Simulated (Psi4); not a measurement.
Here is a job for Psi4.
```
memory 2 GB

molecule mol {
0 1
  Si   -0.006668   -0.002780    0.122759
  H     0.047787    1.131724   -0.834069
  H     0.045568   -1.092808   -0.884561
}

set basis 6-311++g**
set reference rhf

energy('scf')
print_variables()
```

Task: What dipole moment does HF/6-311++G** (Psi4) give?

Result: 0.62 D

Task: What is the computed nuclear repulsion energy (HF/6-311++G**)?

Result: 10.2148 Eh

Task: Estimate the number of basis functions that HF/6-311++G** returns for this input.

Result: 44
